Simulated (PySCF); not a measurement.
C₃H₅GeNO, SMILES C=[CH][Ge@@H]1[N]=C[O]1. Atoms are numbered in the order given.

```xyz
11

C     -2.4025    -0.5444    -0.2210
C     -1.7131     0.5867    -0.0402
Ge     0.1751     0.5073     0.2945
N      1.3945     0.1584    -1.1001
C      1.4474    -1.0290    -0.6148
O      0.6905    -1.3054     0.4667
H     -1.9105    -1.5226    -0.1906
H     -3.4834    -0.5376    -0.3987
H     -2.2224     1.5569    -0.0612
H      0.6727     1.3796     1.4564
H      2.0635    -1.8555    -1.0062
```
Charge 0, spin multiplicity 1.

Geometry optimised at PBE0-D3(BJ)/def2-SVP. The structure was generated by enumeration; whether it is a known compound was not checked. Other conformers were not sampled.

Two levels are set side by side: PBE/pcSseg-1 (PySCF) and PBE0/pcSseg-1 (PySCF). GIAO shifts against GeH4 (⁷³Ge), H2O (¹⁷O), NH3 (¹⁵N), TMS (¹H), TMS (¹³C) at the same level; non-relativistic, no solvent, atoms listed together averaged. Differences are taken from unrounded values.

```tsv
quantity	PBE
δ(¹³C) of C1 (ppm)	148.1
δ(¹³C) of C2 (ppm)	142.7
δ(⁷³Ge) of Ge3 (ppm)	495.2
δ(¹⁵N) of N4 (ppm)	309.0
δ(¹³C) of C5 (ppm)	181.4
δ(¹⁷O) of O6 (ppm)	257.8
δ(¹H) of H7, H8 (ppm)	7.04
δ(¹H) of H9 (ppm)	6.91
δ(¹H) of H10 (ppm)	7.14
δ(¹H) of H11 (ppm)	7.94
```

Task: These are the PBE values. What does PBE0 give? (The exact figures need the calculation; the answer reports its results.)

Result: 
```
quantity                PBE0  PBE minus PBE0
---------------------  -----  --------------
δ(¹³C) of C1 (ppm)     151.7            -3.6
δ(¹³C) of C2 (ppm)     141.3             1.4
δ(⁷³Ge) of Ge3 (ppm)   466.0            29.2
δ(¹⁵N) of N4 (ppm)     305.0             4.0
δ(¹³C) of C5 (ppm)     184.8            -3.4
δ(¹⁷O) of O6 (ppm)     239.5            18.3
δ(¹H) of H7, H8 (ppm)   7.13           -0.09
δ(¹H) of H9 (ppm)       6.83            0.08
δ(¹H) of H10 (ppm)      6.89            0.25
δ(¹H) of H11 (ppm)      7.94           -0.01
```

Rough cost on one machine, each run with all the roots and properties that it gave: PBE0 against PBE within a factor of 2.
